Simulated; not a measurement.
A set of 12 reactions (hydrogenolysis), with CCSD(T)/CBS values in kJ/mol:

```
                                                  reaction     ΔE
               `CCCC(=O)N(C)C` + H₂ → `CC(=O)N(C)C` + `CC`  -58.0
             `C=C[Si](F)(F)Cl` + H₂ → `C=C[SiH](F)F` + HCl   86.7
                           `OC/N=C\F` + H₂ → `C=NCO` + H–F  -62.8
                         `[Li][O]C` + H₂ → `[LiH]` + CH₃OH  131.5
`[OH][GeH2][O][SiH](O)O` + H₂ → `O[SiH](O)[O][GeH3]` + H₂O   29.0
           `NC([SiH3])[SiH2]Cl` + H₂ → `NC[SiH2]Cl` + SiH₄  -27.5
                         `CC(Br)BS` + H₂ → `BC(C)Br` + H₂S   60.3
        `C[CH2][Ga]([OH])[F]` + H₂ → `[OH][GaH][F]` + `CC`  -26.3
              `N[CH](F)[GeH3]` + H₂ → `N[CH2][GeH3]` + H–F  -75.8
 `O[SiH2][SiH2][SiH2]F` + H₂ → `O[SiH3]` + `F[SiH2][SiH3]`  -16.3
              `[F][AlH][GeH3]` + H₂ → `[AlH2][GeH3]` + H–F  171.4
               `S[SiH2]C[SeH]` + H₂ → `[SiH3]C[SeH]` + H₂S   38.5
```

Isolated molecules relaxed with PBE0-D4/def2-TZVP; ΔE leaves out vibrations. CBS: MP2 limit from def2 TZ/QZ plus the TZ coupled-cluster correction, frozen cores. This one scheme is used for every species. Functionals use def2-TZVPP. B3LYP here is the variant with VWN-RPA as its local correlation; programs differ in this. For Br, Ga, Ge, Li, Se outer-core shells are correlated without core-valence functions, which leaves a few kJ/mol of doubt a bond. Scalar relativity is left out up to krypton. One conformer a species, not always the lowest. Close contacts that the SMILES don't draw, and that count in the energies: Br···B 2.28 Å in `BC(C)Br`.

Question: Give the mean, mean absolute and largest difference (level minus CCSD(T)/CBS, kJ/mol) for: PBE-D4, r2SCAN-D4, PBE0-D4, B3LYP-D4, B2PLYP, r2SCAN, PBE0, B3LYP, HF/def2-TZVPP, MP2/def2-TZVPP, HF/def2-QZVPP, MP2/def2-QZVPP, SCS-MP2/def2-QZVPP, CCSD/CBS(def2). (Estimate.)

Answer: The calculation gave: 
```
             level   mean  mean absolute  largest
            PBE-D4    5.6            7.1     23.0
         r2SCAN-D4    6.4            7.9     25.3
           PBE0-D4    0.3            5.3     13.8
          B3LYP-D4    2.3            5.4     16.9
            B2PLYP   -2.2            7.3    -12.0
            r2SCAN    5.0            7.4     25.0
              PBE0   -4.2            7.9    -13.3
             B3LYP   -5.8           11.6    -18.9
     HF/def2-TZVPP  -19.9           20.2    -36.9
    MP2/def2-TZVPP    3.2            4.0      8.0
     HF/def2-QZVPP  -20.0           20.2    -37.0
    MP2/def2-QZVPP    4.3            5.2     11.0
SCS-MP2/def2-QZVPP   -0.6            2.9     -9.1
    CCSD/CBS(def2)   -4.5            4.5     -6.7
```

The largest T1 diagnostic in the set is 0.015, for `[OH][GaH][F]` (customary mark 0.02).

CCSD(T)/CBS is a level of theory with its own doubt, and the functionals carry their triple-zeta basis error, so these figures describe this set and don't rank the functionals.

Wall-clock times of runs on species here (2 to 21 atoms): PBE-D4/def2-TZVPP single point (33 runs), 0.1 to 9.5 s each on 2 to 4 threads, plus one NVIDIA H100 GPU for 3 of the runs; r2SCAN-D4/def2-TZVPP single point (33 runs), 0.2 to 11 s each on 2 to 4 threads, plus one NVIDIA H100 GPU for 3 of the runs; B3LYP-D4/def2-TZVPP single point (33 runs), 0.1 to 9 s each on 2 to 4 threads, plus one NVIDIA H100 GPU for 3 of the runs; CCSD(T)/def2-TZVPP single point (33 runs), 0.1 s to 15 min each on 2 to 4 threads, plus one NVIDIA H100 GPU for 5 of the runs; MP2/def2-QZVPP single point (23 runs), 4.3 to 38 s each on 2 to 4 threads, plus one NVIDIA H100 GPU for 4 of the runs; PBE0-D4/def2-TZVP vibrational analysis (24 runs), 0.15 s to 5.4 min each on 2 to 4 threads, plus one NVIDIA H100 GPU for one of the runs. They ran on various AMD EPYC, Arm Neoverse and Intel Xeon processors (where recorded). Some hosts and some GPUs were shared, and the program was a development build.
